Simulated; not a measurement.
Bk30+, 67 electrons, occupied as [Kr] 4d10 4f14 5s2 5p5 (the NIST ground configuration).

All-electron calculation, non-relativistic Kohn-Sham, LDA (Slater exchange, Perdew-Wang correlation), spin-unpolarised, spherical densities, point nucleus; relativity is left out, which matters for an element this heavy. Program: a radial shooting solver on a logarithmic mesh with Libxc functionals.

Energy parts (eV):
| part | energy |
|---|---|
| total | -781289.79 |
| kinetic | 781122.03 |
| electron-nucleus | -1795022.27 |
| Hartree | 244283.62 |
| exchange-correlation | -11673.18 |

Orbitals (lengths in bohr, moments of r in powers of bohr):
orbital,occ.,eigenvalue (eV),<r^4>,<r>,<1/r>
1s,2,-112933.2,2.651e-07,0.01559,96.40
2s,2,-20508.75,0.00004107,0.06510,22.92
2p,6,-19911.09,0.00002535,0.05485,22.97
3s,2,-5878.258,0.001292,0.1612,9.078
3p,6,-5582.108,0.001113,0.1526,9.049
3d,10,-5028.283,0.0007003,0.1319,9.008
4s,2,-2114.822,0.02318,0.3383,4.191
4p,6,-1975.053,0.02337,0.3362,4.124
4d,10,-1713.809,0.02306,0.3290,3.992
4f,14,-1350.689,0.02032,0.3089,3.791
5s,2,-1019.874,0.2701,0.6350,2.178
5p,5,-958.2970,0.2940,0.6463,2.120

The highest occupied level is 5p at -958.30 eV. The electron density at the nucleus is 6.594e+05 e/bohr^3. The density falls to 0.001 e/bohr^3 at r = 1.45 bohr. Summed over all electrons, <r^2> = 7.485 bohr^2, which gives a Langevin (diamagnetic) susceptibility term of -5.93 x 10^-6 cm^3/mol.

Time and hardware: the run behind this needed 0.11 s on one thread (processor not recorded).
